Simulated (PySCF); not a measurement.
Isomers of C7H7NO, one GFN2-xTB conformer each. Single-point energies are computed at PBE0/pcSseg-1 (PySCF, gas phase, no added dispersion term), electronic only.

Question: Rank them by PBE0/pcSseg-1 energy, lowest first (kJ/mol).
A. `[CH2:1]=[N:2]/[C:3]([CH:4]=[O:5])=[CH:6]/[C:7]#[C:8][CH3:9]` with C1–N2–C3–C4 -47°, N2–C3–C4–O5 9°
B. `[CH:1]#[C:2][C@@H:3]1[CH:4]=[CH:5][C@@H:6]1[NH:7][CH:8]=[O:9]` with C5–C6–N7–C8 135°, C6–N7–C8–O9 -4°
C. `[CH3:1][C:2]([CH3:3])([C:4]#[N:5])[c:6]1[cH:7][c:8]1=[O:9]` with C1–C2–C6–C7 -120°
D. `[CH3:1][C:2](=[O:3])[c:4]1[cH:5][cH:6][cH:7][cH:8][n:9]1` with C1–C2–C4–C5 180°
E. `[H]/[N:1]=[CH:2]\[c:3]1[cH:4][cH:5][cH:6][c:7]([OH:8])[cH:9]1` with N1–C2–C3–C4 3°, C6–C7–O8–H 180°
F. `[O:1]=[CH:2][NH:3][C@@:4]12[CH:5]=[CH:6][C@H:7]3[C@@H:8]1[C@@H:9]23` with O1–C2–N3–C4 2°, C2–N3–C4–C5 -142°
G. `[CH3:1][C:2](=[O:3])[c:4]1[cH:5][cH:6][n:7][cH:8][cH:9]1` with C1–C2–C4–C5 180°
H. `[CH3:1][C:2](=[O:3])[c:4]1[cH:5][cH:6][cH:7][n:8][cH:9]1` with C1–C2–C4–C5 180°
I. `[CH:1]#[C:2]/[CH:3]=[CH:4]/[C:5](=[O:6])[NH:7][CH:8]=[CH2:9]` with C3–C4–C5–O6 0°, C4–C5–N7–C8 180°, C5–N7–C8–C9 180°
J. `[O:1]=[CH:2][NH:3][C@:4]12[CH:5]=[CH:6][C@H:7]1[CH:8]=[CH:9]2` with O1–C2–N3–C4 -3°, C2–N3–C4–C5 18°
K. `[NH2:1][C:2](=[O:3])[C:4]1=[CH:5][C@@H:6]2[C@@H:7]3[C@H:8]1[C@H:9]23` with H–N1–C2–O3 -1° and -176°, N1–C2–C4–C5 9°

Answer: D (0.0), H (9.5), G (14.0), E (49.7), K (221.2), I (251.2), C (268.1), F (274.7), J (308.8), B (318.9), A (320.3).

As drawn, the lowest has an aromatic ring, which the highest lacks; the highest has a C≡C bond, a C=N bond and a C=C bond outside aromatic rings, which the lowest lacks. Neighbours about 10 kJ/mol apart or less (CC(=O)c1ccccn1 and CC(=O)c1cccnc1; CC(=O)c1cccnc1 and CC(=O)c1ccncc1; CC(C)(C#N)c1cc1=O and O=CN[C@@]12C=C[C@H]3[C@@H]1[C@H]32; O=CN[C@]12C=C[C@H]1C=C2 and C#C[C@@H]1C=C[C@@H]1NC=O; others) can change places with a better method, another conformer or zero-point energy. GFN2-xTB itself gives, in the same order: 0.0, 4.7, 8.3, 44.2, 173.1, 232.4, 273.3, 194.0, 243.1, 265.3, 279.8. Both levels put the same isomer lowest; measured from each level's own lowest isomer, the values differ by up to 80.7 kJ/mol (O=CN[C@@]12C=C[C@H]3[C@@H]1[C@H]32: 194.0 against 274.7).

Question: Which frontier levels, dipoles and rotational constants go with these structures?

Answer: 
```json
{"SMILES": "CC(=O)c1ccccn1", "HOMO (eV, PBE0/pcSseg-1)": "-7.23", "LUMO (eV)": "-1.92", "dipole (D)": "3.29", "A, B, C (MHz)": "3776, 1291, 967.8"}
{"SMILES": "CC(=O)c1cccnc1", "HOMO (eV, PBE0/pcSseg-1)": "-7.47", "LUMO (eV)": "-1.97", "dipole (D)": "0.95", "A, B, C (MHz)": "3790, 1250, 945.6"}
{"SMILES": "CC(=O)c1ccncc1", "HOMO (eV, PBE0/pcSseg-1)": "-7.59", "LUMO (eV)": "-2.18", "dipole (D)": "2.45", "A, B, C (MHz)": "3858, 1229, 937.5"}
{"SMILES": "[H]/N=C\\c1cccc(O)c1", "HOMO (eV, PBE0/pcSseg-1)": "-6.90", "LUMO (eV)": "-1.48", "dipole (D)": "1.96", "A, B, C (MHz)": "3659, 1148, 873.7"}
{"SMILES": "NC(=O)C1=C[C@@H]2[C@@H]3[C@H]1[C@H]23", "HOMO (eV, PBE0/pcSseg-1)": "-6.70", "LUMO (eV)": "-0.99", "dipole (D)": "3.91", "A, B, C (MHz)": "4273, 1259, 1044"}
{"SMILES": "C#C/C=C/C(=O)NC=C", "HOMO (eV, PBE0/pcSseg-1)": "-6.81", "LUMO (eV)": "-2.14", "dipole (D)": "3.38", "A, B, C (MHz)": "6715, 621.7, 569.0"}
{"SMILES": "CC(C)(C#N)c1cc1=O", "HOMO (eV, PBE0/pcSseg-1)": "-7.21", "LUMO (eV)": "-1.25", "dipole (D)": "1.68", "A, B, C (MHz)": "2859, 1145, 992.4"}
{"SMILES": "O=CN[C@@]12C=C[C@H]3[C@@H]1[C@H]32", "HOMO (eV, PBE0/pcSseg-1)": "-6.52", "LUMO (eV)": "-0.01", "dipole (D)": "2.97", "A, B, C (MHz)": "4193, 1361, 1164"}
{"SMILES": "O=CN[C@]12C=C[C@H]1C=C2", "HOMO (eV, PBE0/pcSseg-1)": "-6.74", "LUMO (eV)": "-0.66", "dipole (D)": "3.54", "A, B, C (MHz)": "3554, 1487, 1213"}
{"SMILES": "C#C[C@@H]1C=C[C@@H]1NC=O", "HOMO (eV, PBE0/pcSseg-1)": "-7.35", "LUMO (eV)": "-0.29", "dipole (D)": "3.58", "A, B, C (MHz)": "2575, 1283, 960.3"}
{"SMILES": "C=N/C(C=O)=C/C#CC", "HOMO (eV, PBE0/pcSseg-1)": "-6.39", "LUMO (eV)": "-2.29", "dipole (D)": "2.83", "A, B, C (MHz)": "4057, 774.1, 660.8"}
```

Question: As an exercise, what shares would exp(−E/RT) give at 2000 K from these electronic energies alone (no entropy, no degeneracies)?

Answer: RT = 16.629 kJ/mol: CC(=O)c1ccccn1 48.9 %, CC(=O)c1cccnc1 27.6 %, CC(=O)c1ccncc1 21.1 %, [H]/N=C\c1cccc(O)c1 2.5 %, NC(=O)C1=C[C@@H]2[C@@H]3[C@H]1[C@H]23 under 0.1 %, C#C/C=C/C(=O)NC=C under 0.1 %, CC(C)(C#N)c1cc1=O under 0.1 %, O=CN[C@@]12C=C[C@H]3[C@@H]1[C@H]32 under 0.1 %, O=CN[C@]12C=C[C@H]1C=C2 under 0.1 %, C#C[C@@H]1C=C[C@@H]1NC=O under 0.1 %, C=N/C(C=O)=C/C#CC under 0.1 %.

Timing: 11 timed runs behind this (PBE0/pcSseg-1 NMR shielding; inputs of 16 atoms) needed 20 s to 2.1 min of wall time each (median 28 s), on one thread of Arm Neoverse V1 or Intel Xeon at 2.5 GHz (where recorded). Some hosts were shared with other jobs, which can slow a run.
